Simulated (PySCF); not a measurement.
Species: C5H13GeN.
InChI=1S/C5H13GeN/c7-5-6-3-1-2-4-6/h6H,1-5,7H2

The closed-shell ground state was solved at several levels (PySCF, density fitting, gas phase). The structure is a single PBE0-D3(BJ)/def2-SVP conformer in the gas phase; no vibrational or solvent corrections. Relativistic effects, spin–orbit coupling among them, are left out although an element past zinc is present.

| level | basis functions | total energy (Eh) | HOMO (eV) | LUMO (eV) | gap (eV) | dipole (D) |
| --- | --- | --- | --- | --- | --- | --- |
| B3LYP/def2-SVPD | 262 | -2329.7296 | -6.11 | 0.24 | 6.35 | 1.06 |
| PBE0/pcSseg-1 | 208 | -2329.2889 | -6.24 | 1.09 | 7.33 | 1.02 |

Problem. Estimate the row for B97-2/pcSseg-1, a basis of 208 functions; the other rows only guide the guess.

Solution. Total energy -2330.3098 Eh, HOMO -5.99 eV, LUMO 1.11 eV, gap 7.10 eV, dipole 0.99 D.

Problem. Over all these levels, which gives the widest orbital gap and which the narrowest?

Solution. PBE0/pcSseg-1 (global hybrid, 25 % exact exchange) has the widest, 7.33 eV, and B3LYP/def2-SVPD (global hybrid, 20 % exact exchange) the narrowest, 6.35 eV. Functional and basis both differ between the two, so the spread mixes both effects.

Problem. How far do the dipole and the HOMO energy spread over the levels?

Solution. The dipole runs from 0.99 to 1.06 D (mean 1.03 D) and the HOMO from -6.24 to -5.99 eV.

Wall times with 20 atoms in the input: PBE0/pcSseg-1 NMR shielding, 62 s; B97-2/pcSseg-1 NMR shielding, 71 s; TDDFT B3LYP/def2-SVPD, 4.3 min. They ran on one thread of Arm Neoverse N1. The times give a sense of scale, and aren't a controlled comparison. The hosts were shared, so the times are rough.
